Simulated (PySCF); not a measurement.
# 17O chemical shifts

Theoretical values (PySCF): σ from GIAO-PBE0/pcSseg-1, structure optimised with GFN2-xTB. Non-relativistic, rapidly exchanging positions averaged, one conformer, no solvent.

Shieldings were converted by a linear fit to measured shifts: 17O (scatter 10.7 ppm rms, 12.2 ppm with the 3 outliers that the fit left out vs liquid water, solution or neat liquid). Occasional misses reach two or three times the rms, and more in compound classes unlike the fitted ones.

(1) Give the 17O shifts of `CO[C@H](C)C(=O)OC(C)C`, `CC(=O)C1CCCCC1`, `C#C[C@@H]1C=CS(=O)(=O)C1`.

(2) Order these by 17O shift, lowest first.
A. C=C[C@@H](C/C=C/C)OC
B. Cc1cpccc1C=O
C. Fc1ccc2c(c1)[C@@H]2OC(F)F

## Answers

(1) 
```csv
compound,environment,δ (ppm)
[CH3:1][O:2][C@H:3]([CH3:4])[C:5](=[O:6])[O:7][CH:8]([CH3:9])[CH3:10],O6: ester carbonyl oxygen,350.4
[CH3:1][O:2][C@H:3]([CH3:4])[C:5](=[O:6])[O:7][CH:8]([CH3:9])[CH3:10],O7: ester alkoxy oxygen,172.7
[CH3:1][O:2][C@H:3]([CH3:4])[C:5](=[O:6])[O:7][CH:8]([CH3:9])[CH3:10],O2: ether oxygen,-3.3
CC(=O)C1CCCCC1,ketone oxygen,583.9
[CH:1]#[C:2][C@@H:3]1[CH:4]=[CH:5][S:6](=[O:7])(=[O:8])[CH2:9]1,O7: S=O oxygen,188.4
[CH:1]#[C:2][C@@H:3]1[CH:4]=[CH:5][S:6](=[O:7])(=[O:8])[CH2:9]1,O8: S=O oxygen,186.4
```

(2) A (2.9 ppm, ether oxygen), C (101.0 ppm, ether oxygen), B (575.4 ppm, aldehyde oxygen).

Time and hardware: 6 timed runs behind this (PBE0/pcSseg-1 NMR shielding; inputs of 15 to 24 atoms) took 32 s to 2.7 min of wall time each (median 2 min), on one thread of Arm Neoverse V2 (where recorded). Some hosts were shared with other jobs, which can slow a run.
